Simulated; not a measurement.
Reactions of C$_{3}$H$_{6}$BN (`NBC1C=C1`).

Program: an electronic-structure code. Geometries: PBE0-D4/def2-TZVP. ΔE: electronic, gas phase. CCSD(T)/CBS adds triple-zeta CCSD(T) − MP2 to the extrapolated MP2 energy (def2 sets, frozen cores). This one scheme is used for every species, atoms too. Open shells (•) are unrestricted, without spin–orbit coupling. Spin–orbit coupling would lower the free atoms: a little for B, C. For Se outer-core shells are correlated without core-valence functions, so the limit isn't a true one: a few kJ/mol of doubt a bond, and 10 to 20 or more in all where bonds break to atoms. Scalar relativity is left out up to krypton. One conformer a species, not always the lowest.

Task: Order these by ΔE at CCSD(T)/CBS, lowest first. (Estimate.)
A. `NBC1C=C1` → B• + 3 C• + 6 H• + N•
B. `NBC1C=C1` + `C=C[SiH3]` → `C=C([SiH3])BN` + `C1=CC1`
C. `NBC1C=C1` + `CCN` → `CCNBN` + `C1=CC1`
D. `NBC1C=C1` + `NC=O` → `NBNC=O` + `C1=CC1`
E. `NBC1C=C1` + `[SiH3][SeH]` → `NB[Se][SiH3]` + `C1=CC1`

Result: C (-87.4 kJ/mol), D (-71.1 kJ/mol), E (-53.9 kJ/mol), B (-11.0 kJ/mol), A (+4467.0 kJ/mol).

Largest T1 diagnostic: 0.016, for `NC=O`.

Wall times of runs on species here (6 to 14 atoms): PBE0-D4/def2-TZVP relaxation (10 runs), 1.4 to 46 s each; PBE0-D4/def2-TZVP vibrational analysis (8 runs), 7 s to 4.6 min each. They ran on 2 to 4 threads of various AMD EPYC and Arm Neoverse processors (where recorded). Some hosts were shared with other jobs. The program was a development build.
